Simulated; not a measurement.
CH₇AlO₃, singlet: at a first-order saddle point.

in.yaml

```yaml
crystal:
  periodic: [false, false, false]
  atoms:
    - {symbol: Al, position_ang: [0.557965, 0.165797, 0.258859]}
    - {symbol: O, position_ang: [-0.003243, 1.475912, -0.912256]}
    - {symbol: O, position_ang: [0.606997, 0.545398, 1.915282]}
    - {symbol: O, position_ang: [1.819554, -0.650456, -0.552081]}
    - {symbol: H, position_ang: [-0.822189, 0.596810, -0.797135]}
    - {symbol: C, position_ang: [-1.365962, -0.593519, -0.125022]}
    - {symbol: H, position_ang: [0.427583, 1.500666, -1.772515]}
    - {symbol: H, position_ang: [1.408713, 0.757540, 2.387391]}
    - {symbol: H, position_ang: [2.428046, -1.248816, -0.125400]}
    - {symbol: H, position_ang: [-1.814667, -0.508008, 0.867582]}
    - {symbol: H, position_ang: [-1.065542, -1.630583, -0.305534]}
    - {symbol: H, position_ang: [-2.177255, -0.410840, -0.839171]}
basis:
  gaussian: {orbitals: def2-TZVPP}
hamiltonian: {xc: {name: BHLYP}, dispersion: d4}
```

Command:

```bash
dft run in.yaml --threads 8 --pin off --events-out ev --progress --plain --max-ram 19148MiB
```

The run's output:

```
Functional definition: BHLYP
  name "BHLYP"
  cite "Becke, J. Chem. Phys. 98, 1372 (1993) doi:10.1063/1.464304"
  cite "Becke, Phys. Rev. A 38, 3098 (1988) doi:10.1103/PhysRevA.38.3098"
  cite "Lee, Yang & Parr, Phys. Rev. B 37, 785 (1988) doi:10.1103/PhysRevB.37.785"
  parameter a = 0.5
  exchange = (1 - a)*b88_x + a*exact_x
  correlation = lyp_c
1470 factors; their error is unknown
mean field evaluation 1: about -13879.8781 eV, gradient 8.7e1 eV
mean field evaluation 2: about -13876.0406 eV, gradient 9.9e1 eV
mean field evaluation 4: about -13892.3236 eV, gradient 2.5e0 eV
mean field evaluation 8: about -13892.3384 eV, gradient 1.0e-1 eV
mean field evaluation 16: about -13892.3953 eV, gradient 2.1e-4 eV
mean field -13892.39525023 eV, -510.5361088424 hartree, gradient 6.3e-5 eV, S^2 0.000000; 0 other end points of the search recorded, 0 dependent functions left out
reference -13892.39543827 eV, -510.5361157526 hartree; 25, 25 occupied and 239, 239 virtual orbitals, 1470 factors
Total energy: -13892.64423684 eV, -510.5452589314 hartree
```

The run took about 1.4 s on 8 CPU threads of an Intel Xeon (shared host).
